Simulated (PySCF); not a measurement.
# Computed properties of C4H7FO, SMILES CCO/C=C\F

C₄H₇FO, SMILES C(=C/F)/OCC. Geometry: B3LYP-D3(BJ)/def2-SVP. The structure was generated by enumeration; whether it is a known compound was not checked. Other conformers were not sampled. All values are computed for the isolated molecule unless a solvent is named; none is compared with measurement here.

**Structure.** The optimised structure has Cs symmetry. All 33 harmonic modes at B3LYP-D3(BJ)/def2-SVP (PySCF) are real, so it is a minimum. With heavy atoms numbered as in [CH3:1][CH2:2][O:3]/[CH:4]=[CH:5]\[F:6], the shortest bond between them is C4–C5 at 1.340 Å and the longest C1–C2 at 1.514 Å.

**Vibrations.** The strongest infrared lines (harmonic, unscaled, degenerate partners summed) lie at 1193 cm⁻¹ (167 km/mol, C 33 %, H 32 %, O 25 %, F 10 %), 1341 cm⁻¹ (153 km/mol, H 66 %, O 18 %, C 14 %), 1767 cm⁻¹ (110 km/mol, C 91 %). The softest mode is at 85 cm⁻¹ and the zero-point energy is 66.4 kcal/mol.

**Electronic structure.** HF/def2-TZVP (PySCF) places the frontier levels at -9.41 and 3.87 eV, a gap of 13.28 eV, and gives a dipole moment of 0.47 D and a mean polarisability of 51.4 bohr³. PBE/def2-TZVP (PySCF) at the same geometry gives -5.20 and -0.03 eV, so its gap is 8.11 eV narrower. An orbital gap is neither the optical nor the fundamental gap.

**Excitations.** TDA-PBE0/def2-SVPD (PySCF) has S1 at 5.91 eV (210 nm, f = 0.028, weak); the most intense of the 10 singlets computed lies at 7.40 eV (f = 0.29). T1 (TDA) is at 4.31 eV, 1.60 eV under S1. TDA-PBE/def2-SVPD (PySCF) puts S1 at 5.27 eV. No vertical singlet excitation falls in the visible range (under 3.1 eV).

**NMR.** GIAO shifts at KT2/pcSseg-1 (PySCF) (non-relativistic, atoms alike by connectivity averaged): ¹³C from 19.7 to 134.7 ppm against TMS; ¹H from 1.6 to 6.5 ppm against TMS; ¹⁹F at -210.3 ppm against CFCl3.
